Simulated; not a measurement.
Reactions of AlB$_{2}$H$_{5}$O (`BB[O][AlH2]`).

Program: an electronic-structure code. Geometries: PBE0-D4/def2-TZVP. ΔE: electronic, gas phase. CCSD(T)/CBS adds triple-zeta CCSD(T) − MP2 to the extrapolated MP2 energy (def2 sets, frozen cores). This one scheme is used for every species, atoms too. Functionals use def2-TZVPP. No spin–orbit coupling; open shells (•) take unrestricted orbitals. Spin–orbit coupling would lower the free atoms: a little for Al, B, O. Each species was taken in one conformer, which may not be the lowest. Close contacts that the SMILES don't draw, and that count in the energies: H···Al 2.01 Å in `[AlH2][S][AlH][SiH3]`.

| reaction | MP2/CBS(def2) (kcal/mol) | ωB97M-V (kcal/mol) | PBE0-D4 (kcal/mol) | CCSD(T)/CBS(def2) (kcal/mol) |
| --- | --- | --- | --- | --- |
| `BB[O][AlH2]` + NH₃ → `BBN` + `[OH][AlH2]` | -1.4 | -1.6 | -2.0 | -0.9 |
| `BB[O][AlH2]` + `OC=S` → `[AlH2][O]C=S` + `BBO` | -0.3 | 0.0 | 0.1 | -0.2 |
| `BB[O][AlH2]` + `[SiH3][SiH2][SiH3]` → `[AlH2][SiH]([SiH3])[SiH3]` + `BBO` | 29.1 | 28.9 | 23.8 | 27.8 |
| `BB[O][AlH2]` + `C[SiH2]C=N` → `BB[SiH2]C` + `N=C[O][AlH2]` | 34.5 | 32.1 | 28.1 | 33.3 |
| `BB[O][AlH2]` → Al• + 2 B• + 5 H• + O• | 743.0 | 737.2 | 728.9 | 731.0 |
| `BB[O][AlH2]` + SiH₄ → `BB[SiH3]` + `[OH][AlH2]` | 30.6 | 30.3 | 27.2 | 29.7 |
| `BB[O][AlH2]` + `[CH2]1[NH][AlH]1` → `[AlH2][N]1[CH2][AlH]1` + `BBO` | 6.8 | 7.3 | 6.7 | 7.2 |
| `BB[O][AlH2]` + `[SiH3][AlH][SH]` → `[AlH2][S][AlH][SiH3]` + `BBO` | 1.1 | 1.6 | -1.3 | 1.9 |
| `BB[O][AlH2]` + `[SiH3][SiH3]` → `[AlH2][O]B[SiH2][SiH3]` + BH₃ | -1.8 | -0.6 | -1.0 | -1.3 |
| `BB[O][AlH2]` + H₂ → `BB` + `[OH][AlH2]` | 25.0 | 23.9 | 23.4 | 24.2 |

Largest T1 diagnostic: 0.018, for Al•.

Wall times of runs on species here (2 to 13 atoms): PBE0-D4/def2-TZVPP single point (23 runs), 0.05 to 8.5 s each; wB97M-V/def2-TZVPP single point (23 runs), 0.15 to 29 s each; PBE0-D4/def2-TZVP relaxation (23 runs), 0.15 s to 3.1 min each; PBE0-D4/def2-TZVP vibrational analysis (22 runs), 0.15 s to 4.4 min each. They ran on 2 to 4 threads of various AMD EPYC, Arm Neoverse and Intel Xeon processors (where recorded). Some hosts were shared with other jobs. The program was a development build.
